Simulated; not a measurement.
The numbers below are computed, except where a source is named.
Am47+, configuration [Kr] 4d10 4f2. Code: a radial shooting solver on a logarithmic mesh with Libxc functionals. Model: scalar-relativistic Kohn-Sham, r2SCAN, spin-unpolarised, spherical densities, finite nucleus; meta-GGA in the generalised Kohn-Sham scheme; Fermi nuclear charge, rms radius 5.9048 fm.

Unscreened Slater integrals over Kohn-Sham orbitals (hartree). Empty in this configuration: 5s.

\begin{tabular}{lr}
integral & value \\ \hline
F0(4f,4f) & 3.1717 \\
F2(4f,4f) & 1.7061 \\
F4(4f,4f) & 1.1204 \\
F6(4f,4f) & 0.82215 \\
F0(4f,4d) & 3.0055 \\
F2(4f,4d) & 1.4972 \\
F4(4f,4d) & 0.97215 \\
G1(4f,4d) & 1.5042 \\
G3(4f,4d) & 1.0495 \\
G5(4f,4d) & 0.77477 \\
F0(4f,4p) & 3.0107 \\
F2(4f,4p) & 1.5187 \\
G2(4f,4p) & 1.1868 \\
G4(4f,4p) & 0.87714 \\
F0(4f,4s) & 3.1120 \\
G3(4f,4s) & 1.1043 \\
F0(4f,5s) & 2.0999 \\
G3(4f,5s) & 0.22051 \\
F0(4d,4d) & 2.9157 \\
F2(4d,4d) & 1.4856 \\
F4(4d,4d) & 1.0118 \\
F0(4d,4p) & 2.9168 \\
F2(4d,4p) & 1.4932 \\
G1(4d,4p) & 1.8597 \\
G3(4d,4p) & 1.1908 \\
F0(4d,4s) & 2.9994 \\
G2(4d,4s) & 1.4962 \\
F0(4d,5s) & 2.0682 \\
G2(4d,5s) & 0.24674 \\
F0(4p,4p) & 2.9262 \\
F2(4p,4p) & 1.5219 \\
F0(4p,4s) & 3.0073 \\
G1(4p,4s) & 2.0097 \\
F0(4p,5s) & 2.0701 \\
G1(4p,5s) & 0.21642 \\
F0(4s,4s) & 3.0997 \\
F0(4s,5s) & 2.0963 \\
G0(4s,5s) & 0.15710 \\
F0(5s,5s) & 1.7498 \\
\end{tabular}

Derived for the open shells (J is the average intra-shell exchange parameter used in DFT+U). 4f: F4/F2 = 0.657, F6/F2 = 0.482, J = (286 F2 + 195 F4 + 250 F6)/6435 = 0.1417 hartree.

The calculation behind this took 0.14 s of wall time on one thread (processor not recorded).
